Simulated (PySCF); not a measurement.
Al2(mu-H)2(F)4 (Al2F4H2), SMILES [F][AlH][F].[F][AlH][F] (of the two monomers; the molecule is their bridged dimer), neutral, multiplicity 1.

The structure is a stationary point at PBE0-D3(BJ)/def2-SVP. The isomer is the one that the SMILES or the coordinates give; other isomers of the formula were not compared.

Method: PySCF with IEF-PCM-M06-2X/def2-SVP.

The values are the electrostatic part of the solvation free energy, E(continuum) − E(gas) at the gas-phase geometry, in a cavity of scaled van der Waals radii (PySCF's table); cavitation and dispersion terms are not included. A continuum can't describe solvent molecules that bind to the metal. In vacuum the orbital gap is 11.04 eV. The dipole moment in vacuum is 0.00 D.

```csv
solvent,ε,ΔG(elec) (kcal/mol),dipole (D),gap (eV)
water,78.36,-12.6,0.00,10.84
1-octanol,9.86,-10.8,0.00,10.87
acetone,20.49,-11.8,0.00,10.85
```
